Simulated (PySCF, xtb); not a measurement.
Al2(mu-F)2(H)4 (Al2F2H4), SMILES [AlH2][F].[AlH2][F] (of the two monomers; the molecule is their bridged dimer), neutral, multiplicity 1.

Harmonic wavenumbers (cm⁻¹) from GFN2-xTB run with xtb at its own minimum, in rising order: 76, 240, 261, 301, 345, 371, 378, 455, 464, 487, 544, 671, 727, 778, 1858, 1858, 1868, 1886.

Q: What does ωB97X-D3(BJ)/def2-SVP (PySCF) give at its own minimum? (Estimate from the structure and the level; the computed values follow.)

A: 116, 364, 418, 428, 458, 495, 497, 578, 598, 598, 678, 754, 759, 799, 2004, 2014, 2016, 2020. Paired by order, the mean absolute difference is 112 cm⁻¹ and the zero-point energies are 19.4 and 22.3 kcal/mol.
